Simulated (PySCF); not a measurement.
Ga2(mu-NMe2)2(H)4 (C₄H₁₆Ga₂N₂), SMILES C[N](C)[GaH2].C[N](C)[GaH2] (of the two monomers; the molecule is their bridged dimer), neutral, multiplicity 1.

The structure is a stationary point at r2SCAN-D4/def2-SVP. The isomer is the one that the SMILES or the coordinates give; other isomers of the formula were not compared.

Level of theory: r2SCAN-D4/def2-SVP in PySCF.

Frequencies are harmonic and unscaled.

| mode | ν (cm⁻¹) | IR (km/mol) | moving atoms (share of kinetic energy) |
|---|---|---|---|
| 1 | 27 | 2.2 | C 51 %, H 25 %, Ga 21 % |
| 2 | 165 | 0.0 | C 65 %, H 34 % |
| 3 | 165 | 0.0 | C 41 %, H 41 %, Ga 18 % |
| 4 | 193 | 0.1 | C 45 %, H 33 %, Ga 22 % |
| 5 | 197 | 0.3 | Ga 64 %, C 18 %, H 10 % |
| 6 | 198 | 0.0 | H 41 %, Ga 36 %, C 22 % |
| 7 | 217 | 0.1 | C 46 %, H 29 %, N 25 % |
| 8 | 245 | 0.0 | H 97 % |
| 9 | 247 | 0.0 | H 98 % |
| 10 | 258 | 2.5 | H 36 %, C 35 %, N 19 %, Ga 10 % |
| 11 | 261 | 0.0 | H 73 %, Ga 13 %, C 10 % |
| 12 | 275 | 2.1 | H 82 %, C 9 % |
| 13 | 288 | 7.2 | C 44 %, Ga 30 %, H 21 % |
| 14 | 292 | 0.0 | C 47 %, Ga 27 %, H 22 % |
| 15 | 421 | 0.0 | N 50 %, H 43 % |
| 16 | 452 | 0.6 | H 88 %, Ga 9 % |
| 17 | 480 | 9.2 | H 36 %, C 33 %, N 26 % |
| 18 | 495 | 5.3 | H 36 %, C 34 %, N 26 % |
| 19 | 509 | 0.0 | H 97 % |
| 20 | 512 | 69.8 | H 72 %, C 13 %, Ga 9 % |
| 21 | 523 | 149.0 | N 67 %, H 22 %, Ga 11 % |
| 22 | 531 | 1.3 | H 90 % |
| 23 | 683 | 0.0 | H 83 %, N 17 % |
| 24 | 697 | 397.1 | H 96 % |
| 25 | 731 | 234.4 | H 98 % |
| 26 | 738 | 4.9 | H 97 % |
| 27 | 947 | 157.2 | C 47 %, N 29 %, H 25 % |
| 28 | 968 | 2.1 | C 43 %, N 31 %, H 27 % |
| 29 | 1062 | 0.5 | H 63 %, C 29 %, N 9 % |
| 30 | 1062 | 19.4 | H 64 %, C 28 %, N 8 % |
| 31 | 1109 | 0.0 | H 79 %, C 21 % |
| 32 | 1110 | 0.0 | H 79 %, C 21 % |
| 33 | 1168 | 2.3 | N 51 %, C 29 %, H 20 % |
| 34 | 1177 | 96.1 | N 53 %, C 28 %, H 19 % |
| 35 | 1180 | 0.0 | H 64 %, C 20 %, N 16 % |
| 36 | 1182 | 4.7 | H 64 %, C 20 %, N 16 % |
| 37 | 1246 | 21.8 | H 50 %, C 25 %, N 25 % |
| 38 | 1248 | 0.0 | H 49 %, N 27 %, C 25 % |
| 39 | 1417 | 0.0 | H 87 %, C 12 % |
| 40 | 1421 | 0.5 | H 87 %, C 12 % |
| 41 | 1444 | 6.6 | H 84 %, C 15 % |
| 42 | 1447 | 0.4 | H 84 %, C 16 % |
| 43 | 1449 | 0.0 | H 97 % |
| 44 | 1452 | 0.0 | H 97 % |
| 45 | 1463 | 0.0 | H 97 % |
| 46 | 1466 | 28.9 | H 97 % |
| 47 | 1469 | 1.4 | H 96 % |
| 48 | 1472 | 28.2 | H 96 % |
| 49 | 1487 | 6.9 | H 96 % |
| 50 | 1488 | 0.8 | H 96 % |
| 51 | 1948 | 232.4 | H 99 % |
| 52 | 1956 | 38.7 | H 99 % |
| 53 | 1960 | 4.6 | H 98 % |
| 54 | 1965 | 385.2 | H 98 % |
| 55 | 2989 | 36.7 | H 97 % |
| 56 | 2989 | 57.6 | H 97 % |
| 57 | 2992 | 160.7 | H 97 % |
| 58 | 2993 | 14.7 | H 97 % |
| 59 | 3063 | 0.0 | H 90 %, C 10 % |
| 60 | 3063 | 92.4 | H 90 %, C 10 % |
| 61 | 3071 | 0.0 | H 90 %, C 10 % |
| 62 | 3071 | 16.7 | H 90 %, C 10 % |
| 63 | 3132 | 23.8 | H 91 %, C 9 % |
| 64 | 3133 | 5.0 | H 91 %, C 9 % |
| 65 | 3143 | 11.4 | H 91 %, C 9 % |
| 66 | 3143 | 7.0 | H 91 %, C 9 % |
